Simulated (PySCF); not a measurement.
Computed structure and properties of [Lu(HCOO)4]−

System: [Lu(HCOO)4]− (singlet in the valence; each metal's 4f electrons, 14 of them, lie in its core potential, out of spins and levels); start: displaced along the imaginary mode (S4). Method: PySCF 2.14.0, RKS BP86, Lu lcecp-1-SVP with ECP60, O def2-SVP, C def2-SVP, H def2-SVP; non-relativistic Hamiltonian with scalar-relativistic core potentials where named; density fitting; no spin-orbit coupling.

Input of the relaxation:

```python
mol = gto.M(atom='''
Lu     0.00000    -0.00000    -0.00000
O      1.65162     0.22806     1.70360
O      1.29320     2.03080     0.34834
C      1.88026     1.44820     1.33695
H      2.64299     2.03804     1.92548
O     -1.29320    -0.34834     2.03080
O     -1.65162    -1.70360     0.22806
C     -1.88026    -1.33695     1.44820
H     -2.64299    -1.92548     2.03804
O      1.29320    -2.03080    -0.34834
O      1.65162    -0.22806    -1.70360
C      1.88026    -1.44820    -1.33695
H      2.64299    -2.03804    -1.92548
O     -1.65162     1.70360    -0.22806
O     -1.29320     0.34834    -2.03080
C     -1.88026     1.33695    -1.44820
H     -2.64299     1.92548    -2.03804''',
    basis={'Lu': 'lcecp-1-SVP', 'O': 'def2-SVP', 'C': 'def2-SVP', 'H': 'def2-SVP'},
    ecp={'Lu': 'lcecp-1-SVP'},
    charge=-1, spin=0)
mf = dft.RKS(mol, xc='B88,P86')
mf.grids.atom_grid = (50, 194)  # f atoms: unpruned, at least (60, 302)
mf = mf.density_fit()  # fitting sets: Lu AutoAux, O def2-universal-JKFIT, C def2-universal-JKFIT, H def2-universal-JKFIT
mf.conv_tol = 1e-08; mf.max_cycle = 55
mf.kernel(dm0)  # dm0: converged density of the start geometry
# quasi-Newton relaxation in Cartesian coordinates to a largest gradient under 0.00045 Eh/bohr, steps kept in the point group
```

Run from Python with OMP_NUM_THREADS=4; the lines above give its settings. Where DIIS fails, smearing, a level shift and second-order steps follow.
It took 3.7 min on 4 threads of Arm Neoverse V2, on a shared host, from the converged density of the start.

Course of the relaxation:

```csv
step,energy above end (eV),largest force component within the symmetry (eV/Å)
0,0.3279,1.334
1,0.1934,0.507
2,0.1642,0.087
3,0.1493,0.133
4,0.1231,0.828
5,0.0967,0.546
6,0.0711,0.141
7,0.0302,0.308
13,0.0007,0.028
14,0.0004,0.026
15,0.0002,0.028
16,0.0001,0.033
17,0.0000,0.016
18,0.0000,0.014
```
(The steps between are left out.)

Relaxed geometry (S4):

```xyz
17

Lu    0.0000    0.0000    0.0000
O     1.8948    0.2277    1.4677
O     0.9654    2.0612    0.5899
C     1.8425    1.4826    1.3107
H     2.6084    2.1273    1.8339
O    -0.9657   -0.5898    2.0611
O    -1.8949   -1.4677    0.2277
C    -1.8422   -1.3110    1.4828
H    -2.6082   -1.8341    2.1274
O     0.9654   -2.0612   -0.5899
O     1.8948   -0.2277   -1.4677
C     1.8425   -1.4826   -1.3107
H     2.6084   -2.1273   -1.8339
O    -1.8949    1.4677   -0.2277
O    -0.9657    0.5898   -2.0611
C    -1.8422    1.3110   -1.4828
H    -2.6082    1.8341   -2.1274
```

| contact | Å |
| --- | --- |
| Lu1–O3 (HCOO) | 2.351 |
| Lu1–O6 (HCOO) | 2.351 |
| Lu1–O10 (HCOO) | 2.351 |
| Lu1–O15 (HCOO) | 2.351 |

On the finer grid (75, 302):

```yaml
HOMO: -2.90 eV
LUMO: 2.72 eV
Dipole_about_the_centre_of_mass: 0.00 D
Set_of_Mulliken_populations_of_Lu1_outside_the_core_potential: s 2.45, p 6.48, d 1.30, f 0.06
D3_BJ_dispersion_energy_not_in_the_energies: -0.771 eV
```

```tsv
atom	Mulliken (e)	Löwdin (e)	spin (e)
Lu1	0.70	0.10	0.00
O2	-0.33	-0.18	0.00
O3	-0.35	-0.19	0.00
C4	0.28	0.11	0.00
H5	-0.03	-0.01	0.00
O6	-0.35	-0.19	0.00
O7	-0.33	-0.18	0.00
C8	0.28	0.11	0.00
H9	-0.03	-0.01	0.00
O10	-0.35	-0.19	0.00
O11	-0.33	-0.18	0.00
C12	0.28	0.11	0.00
H13	-0.03	-0.01	0.00
O14	-0.33	-0.18	0.00
O15	-0.35	-0.19	0.00
C16	0.28	0.11	0.00
H17	-0.03	-0.01	0.00
```

The 4f levels lie in the core potential and are missing.

On the grid (50, 194), as all that follows. Harmonic modes: a minimum within the noise of the softest modes; lowest -18 cm⁻¹ (negative: unstable), highest 2834 cm⁻¹, zero-point energy 2.443 eV.

Taking off one HCOO (charge -1, singlet; the rest: singlet) in vacuum, both parts rigid, costs 4.21 eV; the small basis without counterpoise inflates it.

Rigid scan of HCOO along the line from its metal:

(distance to the donors' midpoint (Å), energy (eV)): (1.80, 0.614), (1.90, 0.240), (2.00, 0.053), (2.10, 0.000), (2.20, 0.040), (2.30, 0.143), (2.50, 0.454), (2.80, 1.007), (3.20, 1.689), (3.70, 2.345)

One start shape was tried, so this needn't be the lowest isomer.

An lcecp potential fixes the number of 4f electrons, so in runs with it no electron can move into or out of that shell.
